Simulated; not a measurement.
Input:

Input:
```yaml
crystal:
  periodic: [false, false, false]
  atoms:
    - {symbol: Al, position_ang: [0.62123616, 0.48910838, 0.56563493]}
    - {symbol: Br, position_ang: [-0.25661372, 1.46930841, -1.29898749]}
    - {symbol: Br, position_ang: [0.02586886, -1.65097724, 1.08889452]}
basis:
  gaussian:
    orbitals: def2-TZVPD
hamiltonian:
  xc: {name: wB97X-V}
total_charge: 1
```

Which total energy does the run end on?

-5390.01413 Eh (wB97X-V/def2-TZVPD). The basis has 157 functions.

This state (charge 1, singlet) is run at the relaxed geometry of the species with charge 0 and multiplicity 2.
